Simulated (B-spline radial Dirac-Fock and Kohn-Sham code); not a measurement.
Radiative decay of the 3p3/2 hole in Rn²⁺

System: Rn²⁺, configuration [Xe] 4f14 5d10 6s2 6p4.

Method: independent-particle radiative and Coulomb Auger rates from relativistic LDA hole-state orbitals, with Dirac-Fock energies. Computed with a radial atomic solver.

```
      line  multipole  energy (eV)  rate (s⁻¹)  share (%)
     M3-M4         E1        522.1    2.14e+11      0.155
     M3-M5         E1        650.1    3.92e+12       2.85
     M3-N1         E1       2438.3    2.08e+13       15.1
     M3-N2         E2       2582.0    6.37e+10     0.0464
     M3-N3         E2       2739.3    5.35e+10     0.0389
     M3-N4         E1       2971.8    1.03e+13       7.52
Mγ (M3-N5)         E1       3001.1    7.90e+13       57.5
     M3-N6         E2       3306.9    1.59e+11      0.116
     M3-N7         E2       3313.7    9.42e+11      0.686
     M3-O1         E1       3321.2    4.91e+12       3.57
     M3-O4         E1       3488.2    1.85e+12       1.34
     M3-O5         E1       3492.7    1.43e+13       10.4
     M3-P1         E1       3518.7    9.03e+11      0.657
```

The listed lines hold 100.0 % of the radiative rate. The radiative width is 0.0905 eV in the length form and 0.0898 eV in the velocity form; the two differ because the transition energies are not eigenvalue differences of the potential that gave the orbitals.
